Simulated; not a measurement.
C2H7BSeSi. Charge 0, multiplicity 1. The bonds changed during the relaxation, so this is another structure than the one it started from. Geometry: relaxed with PBE0-D4/def2-TZVP.

```xyz
12

B    -0.229   -1.939    0.088
Si    0.260   -0.077   -0.331
C     1.587    1.128    0.183
C    -1.468    0.581   -0.521
Se   -1.467   -0.489    1.174
H     0.462   -2.548    0.853
H    -0.912   -2.513   -0.710
H     1.152    2.024    0.630
H     2.181    1.426   -0.686
H     2.258    0.656    0.904
H    -1.696    1.626   -0.329
H    -2.126    0.124   -1.254
```

(1) What is the dipole moment at r2SCAN/def2-TZVPP? (Best estimate.)

(2) And with PBE, B3LYP, ωB97M-V? (Best estimate.)

(3) Give the Mulliken charges with r2SCAN, PBE, ωB97M-V in def2-TZVPP. (Best estimate.)

Answers

(1) The program gave: 3.25 D, with components (0.84, 3.02, -0.85) D in this frame, pointing from negative to positive charge.

(2) The calculation gave: PBE 3.16 D, B3LYP 3.21 D, ωB97M-V 3.29 D.

(3) The calculation gave: 
```
atom  r2SCAN    PBE  ωB97M-V
  B1   -0.19  -0.22    -0.34
 Si2    0.24   0.15     0.24
  C3   -0.30  -0.38    -0.42
  C4   -0.24  -0.26    -0.37
 Se5    0.02   0.05     0.02
  H6    0.00   0.02     0.09
  H7    0.00   0.03     0.08
  H8    0.08   0.11     0.12
  H9    0.08   0.11     0.12
 H10    0.09   0.12     0.13
 H11    0.10   0.12     0.15
 H12    0.11   0.14     0.16
```

B3LYP here is the variant with VWN-RPA as its local correlation; programs differ in this.

Wall-clock times of runs on this molecule (12 atoms): PBE0-D4/def2-TZVPP single point, 5.5 s; B97M-V/def2-TZVPP single point, 6 s; wB97M-V/def2-TZVPP single point, 20 s; PBE0-D4/def2-TZVP relaxation, 50 s; PBE0-D4/def2-TZVP vibrational analysis, 2.5 min. They ran on 4 threads of Arm Neoverse V2 (where recorded). Some hosts were shared with other jobs. The program was a development build.
